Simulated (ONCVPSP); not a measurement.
Building the ONCV potential for einsteinium (Es) (PBEsol, scalar-relativistic).

```json
{
 "Element": "einsteinium",
 "Generator": "ONCVPSP 4.0.1",
 "Type": "optimised norm-conserving Vanderbilt (ONCV)",
 "Functional": "PBEsol",
 "Relativity": "scalar-relativistic",
 "Frozen core": "[Rn]",
 "Valence charge": "13",
 "Reference configuration": "5f10 6d1 7s2",
 "Partial waves": "7s: rc 2.40 bohr, ncon 3, nbas 8, qcut 2.8 1/bohr, 2 projectors, debl 3.1 Ha; p scattering state at 0.07 Ha: rc 3.60 bohr, ncon 3, nbas 6, qcut 2.6 1/bohr, 2 projectors, debl 2.4 Ha; 6d: rc 3.90 bohr, ncon 5, nbas 10, qcut 4.1 1/bohr, 2 projectors, debl 1 Ha; 5f: rc 1.40 bohr, ncon 3, nbas 8, qcut 10.4 1/bohr, 3 projectors, debl 2.8 Ha",
 "Local potential": "polynomial inside 1.35 bohr (lpopt 5, dvloc0 6 Ha)",
 "Core correction": "none"
}
```

In the p channel the program set the typed energies aside and used 0.050, 2.450 Ha.

Poles of the logarithmic derivatives, all-electron (AE) and pseudo (PS). s: poles at 2.3 (AE) and 2.3, 3.6 (PS) Ha. p: poles at -1.0, 0.9, 3.5 (AE) and -0.1, 0.8, 3.1, 4.5 (PS) Ha. d: poles at 0.1, 1.4, 3.7 (AE) and 0.1, 1.5, 3.4, 4.9 (PS) Ha. f: poles at 0.7 (AE) and 0.7 (PS) Ha. Test radii: s 2.44, p 3.65, d 3.96, f 1.43 bohr.

* Cutoffs needed: 48 Ha and 54 Ha (the cutoffs (Ha) at which the residual kinetic energy of the hardest occupied pseudo-wave falls to 1 and 0.1 mHa per electron)
* Ghost test: ghosts flagged at negative energy: s at -59.4 eV, p at -2.79 eV (a further GHOST(-) flag falls on a real empty level of the atom); GHOST(+) flagged for s at 96.4 eV; a true bound ghost makes a file unfit for plane-wave use
* Configuration tests: 1 of 4 tests not solved or not reliable

Time and hardware: the ONCVPSP run behind this took 6.2 s of wall time on one thread (processor not recorded). The command was `oncvpsp.x < Es.dat > Es.out`.
